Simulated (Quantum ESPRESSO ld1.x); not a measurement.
Species: U54+. Configuration: [Kr] 4d2.

Calculated with ld1.x of Quantum ESPRESSO 7.5: scalar-relativistic Kohn-Sham, LDA (Slater exchange, Perdew-Zunger correlation), spin-polarised, spherical densities, point nucleus; open shells are filled with parallel spins first.

Energy parts (eV):
total: -700731.4
kinetic: 835314.8
electron-nucleus: -1658488.7
Hartree: 131644.9
exchange-correlation: -9202.4

Orbitals (lengths in bohr, moments of r in powers of bohr; <r^-3> diverges for s and p1/2):
orbital	occ.	eigenvalue (eV)	<r^-3>
1s up	1	-118954	-
1s down	1	-118954	-
2s up	1	-24618.3	-
2s down	1	-24615.3	-
2p up	3	-20943.4	47570
2p down	3	-20940.7	47570
3s up	1	-8294.78	-
3s down	1	-8292.63	-
3p up	3	-7267.05	11920
3p down	3	-7264.73	11920
3d up	5	-6407.01	1330
3d down	5	-6404.12	1330
4s up	1	-3882.46	-
4s down	1	-3874.91	-
4p up	3	-3504.29	4045
4p down	3	-3496.87	4041
4d up	2	-3162.99	445.5
4d down	0	-3155.53	445.4

The highest occupied level is 4d up at -3163.0 eV. The density falls to 0.001 e/bohr^3 at r = 0.82 bohr.

Timing: the calculation behind this took 0.71 s on one thread (processor not recorded).
